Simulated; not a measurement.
Z-matrix (Å, degrees):
```
C
Sb 1 2.150
H 1 1.090 2 109.5
H 1 1.090 2 109.0 3 -120.3
H 1 1.090 2 109.2 3 120.7
C 2 2.179 1 96.0 3 35.5
H 2 1.715 1 94.1 3 -57.2
S 6 1.800 2 117.7 1 -45.5
H 6 1.092 2 106.8 1 73.0
H 6 1.091 2 107.9 1 -171.9
H 8 1.343 6 97.3 2 -52.7
```

Total charge 0; spin multiplicity 1. Sb takes the def2 core potential.

(1) List the r2SCAN/def2-TZVPP orbital energies in eV. (Estimate.)

Results:

(1) Computed: Occupied: -2409.11, -274.04, -272.96, -213.51, -157.61, -157.52, -157.35, -153.49, -105.25, -105.22, -105.09, -33.49, -33.48, -33.36, -33.35, -33.29, -20.34, -18.11, -16.56, -13.68, -11.45, -10.45, -10.36, -10.11, -9.14, -8.05, -7.84, -6.36, -5.53. Lowest empty: -1.10, -0.48, 0.66, 0.93, 1.13, 1.76, 2.31, 2.61.
